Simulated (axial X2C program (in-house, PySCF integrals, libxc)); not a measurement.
## Density and ELF of FlBr

All values were computed with an in-house all-electron X2C program for linear molecules (integrals from PySCF). Two-component (2c) means X2C with spin–orbit coupling and atomic mean-field two-electron Coulomb and Gaunt terms. Basis: Fl dyall-v2z [12s14p11d7f], Br dyall-v2z [7s8p5d] (cores contracted in-house); Gaussian nuclei, density fitting, unrestricted open shells. Masses: Fl 289 u (mass number), Br 78.918 u.

PBE0, 2c, state Ω = 1/2 (⟨Sz⟩ = -0.18, ⟨Lz⟩ = 0.68 at PBE0); Fl at z = 0, Br at z = 2.743 Å.

The maps cover the half plane through the axis: z from -2.4 to 4.8 Å along the bond, ρ from 0.15 to 2.25 Å away from it.

log10 of the density in e/bohr³:

```
 ρ\z  -2.4  -1.8  -1.2  -0.6   0.0   0.6   1.2   1.8   2.4   3.0   3.6   4.2   4.8
0.15  -3.2  -2.2  -1.2   0.1   2.1   0.1  -1.1  -1.0   0.5   0.9  -0.9  -1.8  -2.8
0.45  -3.3  -2.3  -1.3  -0.3   0.6  -0.3  -1.3  -1.1  -0.4  -0.2  -1.0  -1.9  -2.8
0.75  -3.4  -2.5  -1.5  -0.7  -0.3  -0.7  -1.5  -1.3  -0.8  -0.8  -1.3  -2.1  -3.0
1.05  -3.5  -2.7  -1.9  -1.2  -0.9  -1.2  -1.8  -1.6  -1.2  -1.2  -1.6  -2.3  -3.2
1.35  -3.7  -3.0  -2.2  -1.7  -1.4  -1.7  -2.1  -2.0  -1.6  -1.6  -2.0  -2.6  -3.5
1.65  -3.9  -3.2  -2.6  -2.1  -2.0  -2.2  -2.5  -2.3  -2.1  -2.1  -2.4  -3.0  -3.8
1.95  -4.1  -3.5  -3.0  -2.6  -2.5  -2.6  -2.9  -2.7  -2.5  -2.5  -2.8  -3.4  -4.3
2.25  -4.3  -3.8  -3.4  -3.1  -2.9  -3.1  -3.2  -3.2  -3.0  -3.0  -3.3  -3.9  -4.8
```

Electron localisation function (collinear form, no current term, damped to 0 at low density):

```
 ρ\z  -2.4  -1.8  -1.2  -0.6   0.0   0.6   1.2   1.8   2.4   3.0   3.6   4.2   4.8
0.15  0.07  0.39  0.55  0.52  0.54  0.53  0.27  0.68  0.65  0.77  0.68  0.59  0.18
0.45  0.06  0.36  0.54  0.54  0.45  0.54  0.25  0.70  0.18  0.22  0.78  0.56  0.16
0.75  0.04  0.31  0.51  0.54  0.54  0.53  0.22  0.67  0.66  0.61  0.82  0.50  0.12
1.05  0.02  0.24  0.45  0.50  0.52  0.47  0.16  0.55  0.84  0.85  0.76  0.41  0.07
1.35  0.01  0.14  0.36  0.46  0.48  0.39  0.10  0.41  0.76  0.78  0.62  0.30  0.03
1.65  0.00  0.06  0.25  0.37  0.39  0.27  0.06  0.26  0.60  0.61  0.45  0.16  0.01
1.95  0.00  0.02  0.13  0.25  0.27  0.16  0.03  0.12  0.38  0.40  0.24  0.04  0.00
2.25  0.00  0.01  0.04  0.11  0.14  0.07  0.01  0.03  0.13  0.15  0.06  0.00  0.00
```

Axial spin density in 10⁻³ e/bohr³:

```
 ρ\z  -2.4  -1.8  -1.2  -0.6   0.0   0.6   1.2   1.8   2.4   3.0   3.6  4.2  4.8
0.15   0.0  -0.1  -0.6   2.2  -7.0   7.4  -0.7  11.1  -0.7   7.7  17.3  3.0  0.4
0.45   0.0  -0.2  -1.2   0.1  -6.9   5.8  -1.1   6.9   7.1  -0.1  10.2  2.2  0.3
0.75   0.0  -0.2  -1.6  -4.2  -1.3  -1.5  -1.4   2.8   2.3  -2.9   3.7  1.2  0.2
1.05   0.0  -0.3  -1.6  -5.3  -7.4  -4.0  -1.1   0.8   0.0  -1.8   1.0  0.6  0.1
1.35   0.0  -0.2  -1.1  -3.6  -5.2  -2.9  -0.7   0.2  -0.2  -0.7   0.2  0.2  0.1
1.65   0.0  -0.1  -0.6  -1.8  -2.6  -1.5  -0.4   0.0  -0.1  -0.2   0.1  0.1  0.0
1.95   0.0  -0.1  -0.3  -0.8  -1.1  -0.7  -0.2   0.0   0.0  -0.1   0.0  0.0  0.0
2.25   0.0  -0.1  -0.2  -0.4  -0.5  -0.3  -0.1   0.0   0.0   0.0   0.0  0.0  0.0
```

One determinant describes the state; a PBE0 search over occupations chose it and may have missed a lower one. Density functionals use the spin component along the axis (collinear). Without a current term, density functionals place determinants with orbital angular momentum somewhat too high.

The run behind this (2 atoms in its input) took 22 s of wall time on one thread of Arm Neoverse N1. The host was shared with other jobs, which can slow a run.
